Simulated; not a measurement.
Species: the strontium ion Sr25+. Configuration: [Ne] 3s2 3p1 (the NIST ground configuration). All-electron calculation, Dirac Kohn-Sham, PBEsol, spin-unpolarised, spherical densities, finite nucleus; open shells are shared between the two j in proportion to 2j + 1; Fermi nuclear charge, rms radius 4.224 fm. Program: a radial shooting solver on a logarithmic mesh with Libxc functionals.

Unscreened Slater integrals over Kohn-Sham orbitals (hartree). Large and small components are both included. Empty in this configuration: 3d3/2.

F0(3p3/2,3p3/2): 2.1892
F2(3p3/2,3p3/2): 1.1036
F0(3p3/2,3p1/2): 2.2056
G2(3p3/2,3p1/2): 1.1079
F0(3p3/2,3s1/2): 2.1586
G1(3p3/2,3s1/2): 1.4022
F0(3p3/2,2p3/2): 2.8978
F2(3p3/2,2p3/2): 0.73180
G0(3p3/2,2p3/2): 0.29257
G2(3p3/2,2p3/2): 0.32021
F0(3p3/2,3d3/2): 2.2992
F2(3p3/2,3d3/2): 1.1077
G1(3p3/2,3d3/2): 1.1705
G3(3p3/2,3d3/2): 0.78713
F0(3p1/2,3p1/2): 2.2225
F0(3p1/2,3s1/2): 2.1738
G1(3p1/2,3s1/2): 1.3994
F0(3p1/2,2p3/2): 2.9351
G2(3p1/2,2p3/2): 0.31783
F0(3p1/2,3d3/2): 2.3194
G1(3p1/2,3d3/2): 1.2066
F0(3s1/2,3s1/2): 2.1343
F0(3s1/2,2p3/2): 2.7961
G1(3s1/2,2p3/2): 0.28498
F0(3s1/2,3d3/2): 2.2652
G2(3s1/2,3d3/2): 0.88555
F0(2p3/2,2p3/2): 6.1138
F2(2p3/2,2p3/2): 2.9094
F0(2p3/2,3d3/2): 3.1477
F2(2p3/2,3d3/2): 0.95313
G1(2p3/2,3d3/2): 0.87599
G3(2p3/2,3d3/2): 0.50522
F0(3d3/2,3d3/2): 2.4871
F2(3d3/2,3d3/2): 1.2869

Cost: the calculation behind this needed 0.07 s (wall time) on one thread (processor not recorded).
